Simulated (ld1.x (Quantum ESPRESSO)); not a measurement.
# Scattering properties, PAW potential for silver (Ag)

silver (Ag), PAW, made with ld1.x (Quantum ESPRESSO) 7.5 (PBE, scalar-relativistic). Core [Ar] 3d10, reference 4s2 4p6 4d9 5s2 5p0. Waves: 4s (bound): rcut 1.30, rcutus 1.70 bohr; 5s (bound): rcut 1.30, rcutus 1.70 bohr; 4p (bound): rcut 1.35, rcutus 1.50 bohr; 5p (bound, empty): rcut 1.35, rcutus 1.50 bohr; 4d (bound): rcut 1.70, rcutus 1.95 bohr; 4d channel at 2.65 Ry: rcut 1.70, rcutus 1.95 bohr. Local part: all-electron potential smoothed inside 1.15 bohr (lloc = -1). Core correction: Bessel-smoothed model core, default radius (core density twice the valence density). Augmentation charge: PSQ, inside the norm-conserving radii.

The phase is arctan(r·u′/u) with u = r·R(r), unwrapped; energies in Ry, scanned from -9 to 5 Ry. A pole is an energy at which the radial function vanishes at the test radius. The pseudo phase is shifted by a multiple of π to meet the all-electron one at the reference energy, and phase errors are pseudo minus all-electron; the curves can meet again beyond the range given. Levels narrower than the energy grid can be missing from the lists of poles.

Task: For each channel, where are the poles, and over which energies does the pseudopotential scatter like the atom?

Result:

```csv
channel,radius (bohr),reference energy (Ry),"poles, all-electron","poles, pseudo",unbroken range about the reference energy with phases within 0.05 rad,phase error 1 Ry above the reference energy (rad)
s,2.16,-0.41,"-7.24, 4.04","-7.24, 3.87",the whole range,-0.002
p,2.16,-0.09,-4.48,-4.48,the whole range,+0.000
d,2.16,-0.79,-0.26,-0.26,the whole range,-0.001
```

The ghost test of this file was not conclusive. Its overlap operator is not positive definite in a basis up to 400 Ry (lowest eigenvalue p -0.0030), so the file is unfit for use: the generalised eigenproblem breaks down once the basis is large enough, and its test numbers describe a broken file.

Phases in the p channel:

```json
{"E (Ry)": "-9.00", "all-electron": "1.404", "pseudo": "1.404"}
{"E (Ry)": "-8.76", "all-electron": "1.401", "pseudo": "1.401"}
{"E (Ry)": "-8.52", "all-electron": "1.398", "pseudo": "1.398"}
{"E (Ry)": "-8.28", "all-electron": "1.395", "pseudo": "1.395"}
{"E (Ry)": "-8.04", "all-electron": "1.392", "pseudo": "1.392"}
{"E (Ry)": "-7.80", "all-electron": "1.388", "pseudo": "1.388"}
{"E (Ry)": "-7.56", "all-electron": "1.384", "pseudo": "1.384"}
{"E (Ry)": "-7.32", "all-electron": "1.379", "pseudo": "1.379"}
{"E (Ry)": "-7.08", "all-electron": "1.375", "pseudo": "1.375"}
{"E (Ry)": "-6.84", "all-electron": "1.369", "pseudo": "1.369"}
{"E (Ry)": "-6.60", "all-electron": "1.363", "pseudo": "1.363"}
{"E (Ry)": "-6.36", "all-electron": "1.355", "pseudo": "1.355"}
{"E (Ry)": "-6.12", "all-electron": "1.347", "pseudo": "1.347"}
{"E (Ry)": "-5.88", "all-electron": "1.335", "pseudo": "1.335"}
{"E (Ry)": "-5.64", "all-electron": "1.320", "pseudo": "1.320"}
{"E (Ry)": "-5.40", "all-electron": "1.297", "pseudo": "1.297"}
{"E (Ry)": "-5.16", "all-electron": "1.255", "pseudo": "1.255"}
{"E (Ry)": "-4.92", "all-electron": "1.131", "pseudo": "1.131"}
{"E (Ry)": "-4.68", "all-electron": "-0.635", "pseudo": "-0.635"}
{"E (Ry)": "-4.44", "all-electron": "-1.601", "pseudo": "-1.601"}
{"E (Ry)": "-4.20", "all-electron": "-1.698", "pseudo": "-1.698"}
{"E (Ry)": "-3.96", "all-electron": "-1.737", "pseudo": "-1.737"}
{"E (Ry)": "-3.72", "all-electron": "-1.761", "pseudo": "-1.761"}
{"E (Ry)": "-3.48", "all-electron": "-1.779", "pseudo": "-1.779"}
{"E (Ry)": "-3.24", "all-electron": "-1.795", "pseudo": "-1.795"}
{"E (Ry)": "-3.00", "all-electron": "-1.810", "pseudo": "-1.810"}
{"E (Ry)": "-2.76", "all-electron": "-1.824", "pseudo": "-1.824"}
{"E (Ry)": "-2.52", "all-electron": "-1.839", "pseudo": "-1.839"}
{"E (Ry)": "-2.28", "all-electron": "-1.855", "pseudo": "-1.855"}
{"E (Ry)": "-2.04", "all-electron": "-1.873", "pseudo": "-1.873"}
{"E (Ry)": "-1.80", "all-electron": "-1.892", "pseudo": "-1.892"}
{"E (Ry)": "-1.56", "all-electron": "-1.914", "pseudo": "-1.914"}
{"E (Ry)": "-1.32", "all-electron": "-1.939", "pseudo": "-1.939"}
{"E (Ry)": "-1.08", "all-electron": "-1.968", "pseudo": "-1.968"}
{"E (Ry)": "-0.84", "all-electron": "-2.004", "pseudo": "-2.003"}
{"E (Ry)": "-0.60", "all-electron": "-2.047", "pseudo": "-2.047"}
{"E (Ry)": "-0.36", "all-electron": "-2.100", "pseudo": "-2.100"}
{"E (Ry)": "-0.12", "all-electron": "-2.169", "pseudo": "-2.169"}
{"E (Ry)": "0.12", "all-electron": "-2.260", "pseudo": "-2.260"}
{"E (Ry)": "0.36", "all-electron": "-2.383", "pseudo": "-2.383"}
{"E (Ry)": "0.60", "all-electron": "-2.553", "pseudo": "-2.553"}
{"E (Ry)": "0.84", "all-electron": "-2.788", "pseudo": "-2.788"}
{"E (Ry)": "1.08", "all-electron": "-3.092", "pseudo": "-3.092"}
{"E (Ry)": "1.32", "all-electron": "-3.427", "pseudo": "-3.426"}
{"E (Ry)": "1.56", "all-electron": "-3.728", "pseudo": "-3.727"}
{"E (Ry)": "1.80", "all-electron": "-3.960", "pseudo": "-3.959"}
{"E (Ry)": "2.04", "all-electron": "-4.128", "pseudo": "-4.127"}
{"E (Ry)": "2.28", "all-electron": "-4.249", "pseudo": "-4.248"}
{"E (Ry)": "2.52", "all-electron": "-4.339", "pseudo": "-4.338"}
{"E (Ry)": "2.76", "all-electron": "-4.407", "pseudo": "-4.406"}
{"E (Ry)": "3.00", "all-electron": "-4.460", "pseudo": "-4.460"}
{"E (Ry)": "3.24", "all-electron": "-4.503", "pseudo": "-4.503"}
{"E (Ry)": "3.48", "all-electron": "-4.538", "pseudo": "-4.538"}
{"E (Ry)": "3.72", "all-electron": "-4.568", "pseudo": "-4.567"}
{"E (Ry)": "3.96", "all-electron": "-4.593", "pseudo": "-4.593"}
{"E (Ry)": "4.20", "all-electron": "-4.615", "pseudo": "-4.614"}
{"E (Ry)": "4.44", "all-electron": "-4.635", "pseudo": "-4.634"}
{"E (Ry)": "4.68", "all-electron": "-4.652", "pseudo": "-4.651"}
{"E (Ry)": "4.92", "all-electron": "-4.668", "pseudo": "-4.667"}
```

Time and hardware: the run behind this needed 1.7 s (wall time) on one thread (processor not recorded).
